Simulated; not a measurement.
Reactions of `NC[SiH2][NH][AlH2]`.

Computed with an electronic-structure code on PBE0-D4/def2-TZVP structures; ΔE is electronic, products minus reactants. CCSD(T)/CBS adds triple-zeta CCSD(T) − MP2 to the extrapolated MP2 energy (def2 sets, frozen cores). This one scheme is used for every species. DFT in def2-TZVPP. One conformer a species, not always the lowest.

```tsv
reaction	CCSD(T)/CBS(def2) (kcal/mol)
`NC[SiH2][NH][AlH2]` + H–F → `NC[SiH2]F` + `[NH2][AlH2]`	?
`NC[SiH2][NH][AlH2]` + H₂ → `NC[SiH3]` + `[NH2][AlH2]`	9.2
`NC[SiH2][NH][AlH2]` + NH₃ → `NC[SiH2]N` + `[NH2][AlH2]`	1.9
`NC[SiH2][NH][AlH2]` + `NBO` → `NBOCN` + `[AlH2][NH][SiH3]`	13.6
```

Task: Fill in the missing values. (Estimate.)

Result: Computed: `NC[SiH2][NH][AlH2]` + H–F → `NC[SiH2]F` + `[NH2][AlH2]`: -18.4 kcal/mol.

Largest T1 diagnostic: 0.012, for `NBO`.

Wall-clock times of runs on species here: PBE0-D4/def2-TZVP vibrational analysis (9 runs), 0.15 s to 2.5 min each. They ran on 2 to 4 threads of various AMD EPYC and Arm Neoverse processors (where recorded). Some shared hosts; development build.
